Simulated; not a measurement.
CI₃, SMILES I[C-](I)I, charge -1.

Geometry: B3LYP-D3(BJ)/def2-SVPD. The def2 effective core potentials stand for the cores of I; spin–orbit coupling is left out.

Two levels are set side by side: PBE/def2-TZVPD and PBE0/def2-TZVPD. Energy differences of separate SCF runs at the same geometry; the states with an electron removed or added have multiplicity 2. Differences are taken from unrounded values.

```json
[
 {"quantity": "vertical ionisation energy (eV)", "PBE0": "3.46"},
 {"quantity": "vertical singlet–triplet gap (eV)", "PBE0": "1.51"}
]
```

### Question
What does PBE give, and how far is it from PBE0? (An estimate is asked for; the answer gives what the named calculation found.)

### Answer

| quantity | PBE | PBE minus PBE0 |
|---|---|---|
| vertical ionisation energy (eV) | 3.37 | -0.10 |
| vertical singlet–triplet gap (eV) | 1.55 | 0.04 |
